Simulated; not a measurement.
C18H24⁺, a nanocrystal cut from hexagonal diamond. Total charge 1; doublet. Geometry r2SCAN-D4/def2-SVP.

```xyz
42

C     0.4469   -2.6213   -1.4168
C    -0.5295   -1.8464   -2.3214
C     0.7787   -1.8009   -0.1701
C     1.4448   -0.4520   -0.6333
C    -0.8698   -0.4931   -1.6968
C     0.4662    0.3245   -1.5395
C     1.7973    0.3785    0.5976
C     2.4579    1.7121    0.1129
C     0.1483    1.6867   -0.9293
C     1.4893    2.4806   -0.7837
C    -0.4735   -1.4143    0.6194
C    -1.4563   -0.6347   -0.2907
C    -0.1540   -0.5948    1.8704
C     0.5288    0.7325    1.3703
C    -1.8026    0.7129    0.3437
C    -0.4497    1.5087    0.4642
C    -1.4126   -0.2155    2.6520
C    -2.3892    0.5590    1.7476
H     1.3763   -2.8774   -1.9492
H     0.0119   -3.5824   -1.0911
H    -0.1137   -1.6942   -3.3297
H    -1.4703   -2.4061   -2.4649
H     1.4818   -2.3476    0.4791
H     2.3580   -0.7297   -1.1867
H    -1.5644    0.0691   -2.3419
H     0.8800    0.4430   -2.5554
H     2.5006   -0.1705    1.2438
H     3.3864    1.4488   -0.4168
H     2.7353    2.2900    1.0079
H    -0.5456    2.2460   -1.5770
H     1.8974    2.6307   -1.7951
H     1.2456    3.4714   -0.3704
H    -0.9379   -2.3614    0.9661
H    -2.4096   -1.1939   -0.3970
H     0.5519   -1.1449    2.5137
H     0.7766    1.3159    2.2733
H    -2.4945    1.2717   -0.3074
H    -0.7015    2.4884    0.9046
H    -1.8729   -1.1435    3.0341
H    -1.1328    0.3701    3.5416
H    -3.3557    0.0322    1.6606
H    -2.6239    1.5521    2.1613
```

Single mean-field runs in def2-TZVP are fitted with def2-universal-jkfit.

Task: Estimate the α-spin orbital energies around the gap (eV) with PBE-D4/def2-TZVP, PBE0-D4/def2-TZVP.

Result: 
```csv
orbital,PBE-D4/def2-TZVP,PBE0-D4/def2-TZVP
HOMO−5,-11.35,-12.69
HOMO−4,-11.30,-12.64
HOMO−3,-10.59,-11.90
HOMO−2,-10.58,-11.86
HOMO−1,-10.20,-11.45
HOMO,-9.75,-10.97
LUMO,-3.78,-2.97
LUMO+1,-2.91,-2.07
LUMO+2,-2.88,-2.05
LUMO+3,-2.75,-1.95
LUMO+4,-2.48,-1.59
LUMO+5,-2.35,-1.48
β HOMO,-10.15,-11.39
β LUMO,-9.51,-9.31
```

Wall-clock times with 42 atoms in the input: PBE0-D4/def2-TZVP single point, 12 s; PBE-D4/def2-TZVP single point, 14 s. They ran on one NVIDIA H100 GPU, with 2 threads of AMD EPYC 7R13. Launch command: `dft run in.yaml --threads 2 --pin off --events-out ev --progress --plain --max-ram 22528MiB --backend cuda --devices 0, --max-vram 18GiB`. This isn't a like-for-like benchmark. The hosts and some GPUs were shared with other jobs. The program was a development build.
